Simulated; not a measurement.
Reactions of FH$_{5}$Si$_{2}$, SMILES `F[SiH2][SiH3]`.

Calculated with an electronic-structure code (gas phase, PBE0-D4/def2-TZVP geometries, no zero-point term in ΔE). CCSD(T)/CBS adds triple-zeta CCSD(T) − MP2 to the extrapolated MP2 energy (def2 sets, frozen cores). This one scheme is used for every species, atoms too. DFT in def2-TZVPP. Open shells (•) are unrestricted, without spin–orbit coupling. Spin–orbit coupling would lower the free atoms: a little for F, Si. For Ge, Se outer-core shells are correlated without core-valence functions, so the limit isn't a true one: a few kJ/mol of doubt a bond, and 10 to 20 or more in all where bonds break to atoms. Scalar relativity is left out up to krypton. One conformer a species, not always the lowest.

| reaction | r2SCAN-D4 (kJ/mol) | PBE0-D4 (kJ/mol) |
| --- | --- | --- |
| `F[SiH2][SiH3]` + `N=C([SiH3])S` → `N=C([SiH3])S[SiH3]` + `F[SiH3]` | -51 | -48 |
| `F[SiH2][SiH3]` + `NB[SeH]` → `[SiH3]NB[SeH]` + `F[SiH3]` | -40 | -33 |
| `F[SiH2][SiH3]` + `OBF` → `FBO[SiH2][SiH3]` + H–F | 43 | 40 |
| `F[SiH2][SiH3]` + `[SiH3][SiH2][GeH3]` → `[SiH3][SiH2][GeH2][SiH2][SiH3]` + H–F | 88 | 72 |
| `F[SiH2][SiH3]` + `[OH]`• → `F[SiH][SiH3]`• + H₂O | -127 | -128 |
| `F[SiH2][SiH3]` → SiH₄ + `F[SiH]` | 216 | 211 |
| `F[SiH2][SiH3]` → F• + 5 H• + 2 Si• | 2462 | 2422 |
| `F[SiH2][SiH3]` + H₂S → `[SiH3][SiH2]S` + H–F | 65 | 54 |
| `F[SiH2][SiH3]` + `CBO` → `CBO[SiH2][SiH3]` + H–F | 52 | 47 |
| `F[SiH2][SiH3]` → F• + `[SiH2][SiH3]`• | 600 | 593 |

Problem. Give the CCSD(T)/CBS values in the same order. (Best estimate.)

Solution. Computed: -57, -51, 37, 83, -127, 194, 2478, 62, 45, 626 kJ/mol.

Largest T1 diagnostic: 0.015, for `F[SiH][SiH3]`•.

Wall-clock times of runs on species here (2 to 17 atoms): PBE0-D4/def2-TZVPP single point (21 runs), 0.15 to 5.5 s each on 2 to 4 threads, plus one NVIDIA H100 GPU for one of the runs; PBE0-D4/def2-TZVP vibrational analysis (17 runs), 0.8 s to 4.1 min each on 2 to 4 threads. They ran on various AMD EPYC and Arm Neoverse processors (where recorded). Some hosts and some GPUs were shared, so the times are rough. The program was a development build.
